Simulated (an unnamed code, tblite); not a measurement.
Cost and result up the ladder for TiMeF3 (CH₃F₃Ti) (8 atoms). Total charge 0; singlet. Geometry: r2SCAN-D4/def2-SVP.

```xyz
8

Ti    0.356    0.901   -0.007
C    -0.393   -0.995    0.007
H    -0.515   -1.345   -1.032
H    -1.371   -0.995    0.518
H     0.307   -1.658    0.544
F     0.497    1.393    1.657
F    -0.784    1.880   -0.887
F     1.903    0.819   -0.802
```

The unnamed code on 4 threads of Arm Neoverse V2 on a shared host; xTB runs through tblite. Times are rough, summed over both states, and most runs start from the orbitals of an earlier one. No level here is sound enough to serve as a yardstick. The other state is a triplet.

The xTB rows come from tblite. HOMO above LUMO, or a gap near zero within one spin, warns that the state may not be the lowest or that an electron is smeared out.

xTB has no spin-polarisation term.

```tsv
level	functions	wall time	vertical triplet (eV)	remarks
GFN2-xTB	28	–	3.98	–
GFN1-xTB	31	–	3.23	–
PBE-D4/def2-TZVP	187	7.4 s	4.25	gap within one spin near zero (triplet)
r2SCAN-D4/def2-TZVP (with forces)	187	17 s	3.97	–
```
